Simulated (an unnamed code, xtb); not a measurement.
PBE against CCSD(T) for SnHF, multiplicity 1. Each level is taken at its own relaxed geometries (xtb for GFN-FF, GFN1-xTB; the unnamed code for the rest; where no basis is named, def2-TZVP with def2 ECPs; correlated levels with the program's default frozen cores; DFT functionals carry a dispersion term only where D3 is named).

The structure compared is the lowest at CCSD(T) among those that both levels reach and that pass the checks made (modes over 15 cm⁻¹, clear bonding, no singlet with degenerate open orbitals and, where defined, T1 under 0.022 for singlets or 0.03 for open shells and <S²> within 0.1 of the pure value). Its geometry at CCSD(T):

```xyz
3

Sn     0.0559     0.0000    -0.8474
H      1.3233     0.0000     0.3898
F     -1.3792     0.0000     0.4576
```
Charge 0, spin multiplicity 1.

```tsv
quantity	GFN-FF	GFN1-xTB	HF/STO-3G	HF	PBE	MP2	CCSD(T)	PBE − CCSD(T)
mean F–Sn bond (Å)	1.877	1.962	1.867	1.921	1.972	1.941	1.940	+0.033
mean Sn–H bond (Å)	1.667	1.806	1.663	1.769	1.807	1.760	1.771	+0.035
highest mode (cm⁻¹)	-	1771	2177	1806	1620	1799	1743	-123
harmonic zero-point energy (kcal/mol)	-	3.96	5.36	4.44	3.93	4.35	4.25	-0.32
```

A dash: that level gave no like point that passes the checks, or, for GFN-FF, its modes and saddle points are not compared.

The ab initio and DFT runs are restricted. Only some starts were tried; other isomers or loose complexes may lie lower. Modes are matched by rank, not by symmetry. 

CCSD(T) is a level with limits of its own, so these are differences from it and not errors. Differences are taken before rounding.
HF/STO-3G: All electrons are treated without relativity.
CCSD(T): Frozen orbitals beyond the core potentials: 5.
GFN-FF builds its bonding topology from the geometry at which each relaxation starts.
Bonds are judged by distance (1.2 times the sum of covalent radii, 1.32 for bridging hydrogen, 1.5 where pieces are held stiffly; atoms across a flat four-ring of two O, N, S or halogen bridges, and doubly bridged s-block atoms, are not joined).
